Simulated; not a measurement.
No0.5+, configuration [Rn] 5f12 7s2 7p1.5 (fractional occupations, a model configuration). All-electron calculation, scalar-relativistic Kohn-Sham, PBEsol, spin-unpolarised, spherical densities, finite nucleus; Fermi nuclear charge, rms radius 5.9 fm (estimated from 0.836 A^(1/3) + 0.57 fm). Program: a radial shooting solver on a logarithmic mesh with Libxc functionals.

Normalised radial functions P(r) = r R(r), r in bohr:

r	5p	7p
0.001533	0.0170	0.0021
0.002498	0.0358	0.0044
0.00407	0.0740	0.0091
0.00663	0.1468	0.0180
0.0108	0.2679	0.0329
0.01759	0.4165	0.0511
0.02866	0.4593	0.0561
0.04669	0.1331	0.0157
0.07606	-0.5135	-0.0634
0.1239	-0.4095	-0.0473
0.2019	0.7729	0.0964
0.3288	0.2054	0.0024
0.5357	-1.4870	-0.1501
0.8727	-0.8739	0.1499
1.422	-0.0999	0.1958
2.316	-0.0017	-0.2796
3.743	0.0000	-0.5585
6.097	0.0000	-0.3119
9.932	0.0000	-0.0533

5p: eigenvalue -323.64 eV, 3 radial nodes at r = 0.0519, 0.148, 0.346 bohr, <r> = 0.620 bohr, 90 % of the charge inside 0.880 bohr. 7p: eigenvalue -5.082 eV, 5 radial nodes at r = 0.0517, 0.146, 0.330, 0.716, 1.79 bohr, <r> = 4.28 bohr, 90 % of the charge inside 6.23 bohr.

Timing: the calculation behind this took 0.15 s of wall time on one thread (processor not recorded).
